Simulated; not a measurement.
A nudged elastic band was laid between two geometries of CH5BO + FH (10 atoms, charge 0, multiplicity 1).

Level of theory: RKS PBE/def2-SVP.

* movable images: 7
* climbing image: yes
* spring: 5.0 eV/Å²
* optimiser: quadratic models (default)
* start path: through a guess of the saddle point
* force threshold: 0.5 eV/Å
* iteration limit: 60
* end points: relaxed

First end point:

```xyz
10
Properties=species:S:1:pos:R:3
B -0.069 -0.494 -0.017
O -0.465 0.203 1.107
H -1.250 -0.168 1.549
C 1.180 0.014 -0.803
H 1.951 -0.786 -0.853
H 0.907 0.223 -1.861
H 1.617 0.924 -0.346
H -0.725 -1.477 -0.330
F 1.086 2.297 1.537
H 0.457 1.586 1.504
```

Last end point:

```xyz
10
Properties=species:S:1:pos:R:3
B -0.040 0.410 -0.111
O 0.173 -0.012 1.654
H -0.702 -0.379 1.891
C 1.351 0.046 -0.779
H 1.606 -1.028 -0.676
H 1.301 0.261 -1.869
H 2.192 0.645 -0.370
H -1.038 -0.281 -0.335
F -0.320 1.763 0.057
H 0.167 0.897 2.025
```

Question: What changes between the two ends?

Answer: Bonds broken: F9–H10. Bonds formed: B1–F9, O2–H10. CH5BO + FH becomes CH6BFO.

Question: What energy profile does the band end with?

Answer: The run converged. The highest image is number 6 of 0 to 8, 10.5 kcal/mol above the first end and 15.2 kcal/mol above the last; the last end lies 4.8 kcal/mol below the first. The threshold of 0.5 eV/Å is loose, so the images may lie well off the minimum-energy path. The order of the stationary point at the top wasn't checked. The orbitals stay closed-shell, which can raise the energy where a bond breaks towards radicals; this wasn't checked here.

```csv
image,path coordinate (Å),energy (kcal/mol),F9–H10 (Å),B1–F9 (Å),O2–H10 (Å)
0,0.00,0.0,0.95,3.40,1.71
1,0.55,0.4,0.95,3.33,1.71
2,1.10,1.1,0.95,3.19,1.72
3,1.64,1.8,0.95,2.99,1.74
4,2.19,2.2,0.95,2.67,1.75
5,2.73,5.6,0.97,2.19,1.56
6,3.21,10.5,1.16,1.72,1.22
7,3.70,-1.7,1.67,1.45,1.00
8,4.18,-4.8,2.20,1.39,0.98
```

Question: What is the geometry of the highest image?

Answer: 
```xyz
10
Properties=species:S:1:pos:R:3
B 0.012 0.131 0.066
O 0.144 -0.002 1.588
H -0.672 -0.390 1.955
C 1.363 0.001 -0.727
H 1.739 -1.044 -0.770
H 1.219 0.337 -1.774
H 2.159 0.621 -0.267
H -1.044 -0.312 -0.354
F -0.203 1.799 0.400
H -0.028 1.181 1.368
```

The run took 99 s on 2 threads of Intel(R) Xeon(R) Platinum 8259CL CPU @ 2.50GHz (Skylake/Cascade Lake) (shared host), peak memory 0.14 GiB.
